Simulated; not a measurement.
The numbers are results of B3LYP-D3(BJ)/def2-TZVP run with an electronic-structure code, not measurements. The relaxation starts from the drawn structure [SiH3][SiH]1O[SiH2]O1 and keeps its four-membered Si2O2 ring and its SiH3 group. No frequencies were computed at this level; a stability line speaks of the orbitals, not of the geometry.

Input:
```yaml
crystal:
  periodic: [false, false, false]
  atoms:
    - { symbol: Si, position_ang: [2.077114, 0.032136, 0.307762] }
    - { symbol: Si, position_ang: [-0.074694, -0.649402, -0.149776] }
    - { symbol: O, position_ang: [-0.703849, -0.005179, -1.544813] }
    - { symbol: Si, position_ang: [-2.031928, 0.488925, -0.682714] }
    - { symbol: O, position_ang: [-1.235709, 0.145989, 0.731351] }
    - { symbol: H, position_ang: [2.49266, -0.397761, 1.671563] }
    - { symbol: H, position_ang: [3.039042, -0.553056, -0.666759] }
    - { symbol: H, position_ang: [2.192934, 1.515313, 0.236323] }
    - { symbol: H, position_ang: [-0.289692, -2.119059, -0.102408] }
    - { symbol: H, position_ang: [-3.198266, -0.399853, -0.896218] }
    - { symbol: H, position_ang: [-2.267612, 1.941947, -0.834285] }
basis:
  gaussian: { orbitals: def2-tzvp }
hamiltonian:
  xc: b3lyp
  dispersion: d3bj
relax:
  max_steps: 150
```

Output:

```
WARN dft: RAYON_NUM_THREADS=2 ignored (pool sized by the plan → 2); use --threads N
Functional definition: B3LYP
1349 factors; their error is unknown
mean field evaluation 1: about -27823.1087 eV, gradient 7.7e1 eV
mean field evaluation 2: about -27797.5770 eV, gradient 1.4e2 eV
mean field evaluation 4: about -27832.5352 eV, gradient 2.4e0 eV
mean field evaluation 8: about -27832.6320 eV, gradient 4.1e-2 eV
mean field evaluation 16: about -27832.6320 eV, gradient 6.8e-5 eV
mean field -27832.63197253 eV, -1022.8303593550 hartree, gradient 6.8e-5 eV, S^2 0.000000; 0 other end points of the search recorded, 0 dependent functions left out
reference -27832.63228230 eV, -1022.8303707389 hartree; 32, 32 occupied and 177, 177 virtual orbitals, 1349 factors
relax step   1: F+E_penalty+E_count = -27833.14889485 eV  Δ(F+E_penalty+E_count) = +0.000e0 eV  max|allowed force component| = 9.496e-1 eV/Å  Δτ_max = 0.0000 Å  (28 SCF iters, accepted)
these checks for a lower state are left out or cut short: starts, cluster_reference, orbital_swaps, neighbouring_geometries, increment
1349 factors; their error is unknown
mean field -27832.75904967 eV, -1022.8350293537 hartree, gradient 1.4e-5 eV, S^2 0.000000; 0 other end points of the search recorded, 0 dependent functions left out
reference -27832.75935654 eV, -1022.8350406309 hartree; 32, 32 occupied and 177, 177 virtual orbitals, 1349 factors
relax step   2: F+E_penalty+E_count = -27833.26878128 eV  Δ(F+E_penalty+E_count) = -1.199e-1 eV  max|allowed force component| = 7.712e-1 eV/Å  Δτ_max = 0.1455 Å  (30 SCF iters, accepted)
these checks for a lower state are left out or cut short: starts, cluster_reference, orbital_swaps, neighbouring_geometries, increment
1349 factors; their error is unknown
mean field evaluation 32: about -27832.7858 eV, gradient 1.5e-5 eV
mean field -27832.78583904 eV, -1022.8360138450 hartree, gradient 1.5e-5 eV, S^2 0.000000; 0 other end points of the search recorded, 0 dependent functions left out
reference -27832.78614610 eV, -1022.8360251291 hartree; 32, 32 occupied and 177, 177 virtual orbitals, 1349 factors
relax step   3: F+E_penalty+E_count = -27833.29405617 eV  Δ(F+E_penalty+E_count) = -2.527e-2 eV  max|allowed force component| = 2.435e-1 eV/Å  Δτ_max = 0.0740 Å  (31 SCF iters, accepted)
these checks for a lower state are left out or cut short: starts, cluster_reference, orbital_swaps, neighbouring_geometries, increment
1349 factors; their error is unknown
mean field -27832.80198739 eV, -1022.8366072857 hartree, gradient 2.2e-5 eV, S^2 0.000000; 0 other end points of the search recorded, 0 dependent functions left out
reference -27832.80229409 eV, -1022.8366185567 hartree; 32, 32 occupied and 177, 177 virtual orbitals, 1349 factors
relax step   4: F+E_penalty+E_count = -27833.31279738 eV  Δ(F+E_penalty+E_count) = -1.874e-2 eV  max|allowed force component| = 8.774e-2 eV/Å  Δτ_max = 0.1658 Å  (30 SCF iters, accepted)
these checks for a lower state are left out or cut short: starts, cluster_reference, orbital_swaps, neighbouring_geometries, increment
1349 factors; their error is unknown
mean field -27832.79631977 eV, -1022.8363990047 hartree, gradient 1.8e-5 eV, S^2 0.000000; 0 other end points of the search recorded, 0 dependent functions left out
reference -27832.79662608 eV, -1022.8364102611 hartree; 32, 32 occupied and 177, 177 virtual orbitals, 1349 factors
relax step   5: F+E_penalty+E_count = -27833.31007485 eV  Δ(F+E_penalty+E_count) = +2.723e-3 eV  max|allowed force component| = 2.335e-1 eV/Å  Δτ_max = 0.1246 Å  (29 SCF iters, rejected (line search))
these checks for a lower state are left out or cut short: starts, cluster_reference, orbital_swaps, neighbouring_geometries, increment
1349 factors; their error is unknown
mean field -27832.80333070 eV, -1022.8366566515 hartree, gradient 1.4e-5 eV, S^2 0.000000; 0 other end points of the search recorded, 0 dependent functions left out
reference -27832.80363700 eV, -1022.8366679077 hartree; 32, 32 occupied and 177, 177 virtual orbitals, 1349 factors
relax step   6: F+E_penalty+E_count = -27833.31558606 eV  Δ(F+E_penalty+E_count) = -2.789e-3 eV  max|allowed force component| = 1.304e-2 eV/Å  Δτ_max = 0.0623 Å  (29 SCF iters, accepted)
these checks for a lower state are left out or cut short: starts, cluster_reference, orbital_swaps, neighbouring_geometries, increment
1349 factors; their error is unknown
mean field evaluation 64: about -27832.8029 eV, gradient 1.4e-5 eV
mean field -27832.80286774 eV, -1022.8366396379 hartree, gradient 1.4e-5 eV, S^2 0.000000; 0 other end points of the search recorded, 0 dependent functions left out
reference -27832.80317384 eV, -1022.8366508869 hartree; 32, 32 occupied and 177, 177 virtual orbitals, 1349 factors
relax step   7: F+E_penalty+E_count = -27833.31603030 eV  Δ(F+E_penalty+E_count) = -4.442e-4 eV  max|allowed force component| = 4.205e-2 eV/Å  Δτ_max = 0.0453 Å  (29 SCF iters, accepted)
these checks for a lower state are left out or cut short: starts, cluster_reference, orbital_swaps, neighbouring_geometries, increment
1349 factors; their error is unknown
mean field -27832.80218770 eV, -1022.8366146471 hartree, gradient 1.3e-5 eV, S^2 0.000000; 0 other end points of the search recorded, 0 dependent functions left out
reference -27832.80249363 eV, -1022.8366258897 hartree; 32, 32 occupied and 177, 177 virtual orbitals, 1349 factors
relax step   8: F+E_penalty+E_count = -27833.31614298 eV  Δ(F+E_penalty+E_count) = -1.127e-4 eV  max|allowed force component| = 1.681e-2 eV/Å  Δτ_max = 0.0167 Å  (30 SCF iters, accepted)
these checks for a lower state are left out or cut short: starts, cluster_reference, orbital_swaps, neighbouring_geometries, increment
1349 factors; their error is unknown
mean field -27832.80255444 eV, -1022.8366281245 hartree, gradient 1.6e-5 eV, S^2 0.000000; 0 other end points of the search recorded, 0 dependent functions left out
reference -27832.80286044 eV, -1022.8366393699 hartree; 32, 32 occupied and 177, 177 virtual orbitals, 1349 factors
relax step   9: F+E_penalty+E_count = -27833.31620234 eV  Δ(F+E_penalty+E_count) = -5.936e-5 eV  max|allowed force component| = 2.165e-3 eV/Å  Δτ_max = 0.0050 Å  (24 SCF iters, accepted)
1349 factors; their error is unknown
mean field evaluation 96: about -27832.8026 eV, gradient 5.9e-5 eV
mean field -27832.80255444 eV, -1022.8366281245 hartree, gradient 1.6e-5 eV, S^2 0.000000; 1 other end points of the search recorded, 0 dependent functions left out
reference -27832.80286044 eV, -1022.8366393699 hartree; 32, 32 occupied and 177, 177 virtual orbitals, 1349 factors
Total energy: -27833.31650834 eV, -1022.8555155821 hartree
Atom 0 at     2.054689     0.087581     0.298840 Å, force     0.000696     0.000132     0.000154 eV/Å
Atom 1 at    -0.069888    -0.800500    -0.138618 Å, force     0.001403     0.000908     0.000267 eV/Å
Atom 2 at    -0.768608    -0.220182    -1.560529 Å, force     0.001477    -0.000134    -0.001684 eV/Å
Atom 3 at    -1.990900     0.510215    -0.674541 Å, force    -0.000028     0.000943    -0.000069 eV/Å
Atom 4 at    -1.307027    -0.067151     0.743705 Å, force     0.000577     0.000121     0.002165 eV/Å
Atom 5 at     2.485240    -0.293023     1.665944 Å, force    -0.000562    -0.000159    -0.000090 eV/Å
Atom 6 at     3.032977    -0.448704    -0.678177 Å, force    -0.000548    -0.000163    -0.000149 eV/Å
Atom 7 at     2.004223     1.564266     0.188977 Å, force    -0.000079    -0.000280     0.000000 eV/Å
Atom 8 at    -0.115814    -2.279040    -0.051154 Å, force     0.000164    -0.002051     0.000175 eV/Å
Atom 9 at    -3.333166    -0.035745    -0.951921 Å, force    -0.001654     0.000025    -0.000388 eV/Å
Atom 10 at    -1.991726     1.982283    -0.772499 Å, force    -0.001445     0.000658    -0.000381 eV/Å
Dipole moment:     0.046055     0.020684     0.009388 e Å
```

Cost: about 70 core-seconds (a rough figure).
